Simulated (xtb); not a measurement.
F2Y (SMILES [F][Y][F]), doublet, from a rough starting geometry (GFN-xTB shapes and energies of metal compounds can be far from the true ones) (the multiplicity is a formal guess).

xtb was given this input:
```
$ xtb mol.xyz --gfn 2 --uhf 1 --opt vtight --json

# file mol.xyz
3

Y      0.95537758     0.55371888     0.23433017
F     -0.85118689     0.81580503    -1.25325972
F     -0.07935405    -1.36514782     1.03148121
```

Question: What does this run give for the dipole moment, total energy at the end of the optimisation?

Answer: 
* **dipole moment**: 5.08 D
* **total energy at the end of the optimisation**: -10.788647 Ha
